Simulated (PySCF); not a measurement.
A mixed set of molecules. Method: TDDFT B3LYP/def2-SVPD, vertical, gas phase, core orbitals frozen in the response in PySCF. Geometries: GFN2-xTB; one conformer of each isolated species. Triplets are in the Tamm–Dancoff approximation. 'Strongest' means the level of largest summed f among the lowest 8 singlets; it needn't be the same kind of state in each.

Task: Rank by computed lowest singlet excitation energy, lowest first.
A. `CO/C(C#N)=C\[SiH3]`
B. `C#CCCC`
C. `[SiH2](S)N[SiH3]`
D. `c1(nc(F)ncn1)C=C`

Result: D (4.17 eV), A (5.12 eV), C (5.85 eV), B (6.70 eV).

```
            SMILES  S1 (eV)  f (strongest)  T1 (eV)  strongest (eV)  f (S1)  gap (eV)      S1 mainly
    C=Cc1ncnc(F)n1     4.17           0.25     3.39            5.10   0.001      5.37    H-1→L (96%)
CO/C(C#N)=C\[SiH3]     5.12           0.32     3.13            5.12   0.320      5.25      H→L (95%)
    [SiH3]N[SiH2]S     5.85           0.03     5.57            7.18   0.003      6.75      H→L (65%)
            C#CCCC     6.70           0.03     5.56            7.71   0.000      7.85  H-1→L+3 (35%)
```

H and L stand for HOMO and LUMO.

- `C=Cc1ncnc(F)n1`: Löwdin shares by element: HOMO carbon 59% or more, nitrogen 17% or more (atoms not listed hold the other 24%); LUMO carbon 38% or more, nitrogen 24% or more (atoms not listed hold the other 38%).
- `CO/C(C#N)=C\[SiH3]`: Löwdin shares by element: HOMO carbon 48% or more, oxygen 23%, nitrogen 8% (atoms not listed hold the other 21%); LUMO carbon 60% or more, nitrogen 17% (atoms not listed hold the other 22%).
- `[SiH3]N[SiH2]S`: Löwdin shares by element: HOMO sulfur 70%, silicon 10% or more, nitrogen 7%, hydrogen 6% or more; LUMO silicon 42%, sulfur 11%, nitrogen 10% (atoms not listed hold the other 38%).
- `C#CCCC`: Löwdin shares by element: HOMO (one of a set within 0.03 eV) carbon 91% or more; LUMO carbon 52% or more (atoms not listed hold the other 48%).

Run times: 4 timed runs behind this (TDDFT B3LYP/def2-SVPD; inputs of 11 to 14 atoms) took 12 to 68 s of wall time each, on one thread of various Arm Neoverse processors (where recorded). Some hosts were shared, so the times are rough.
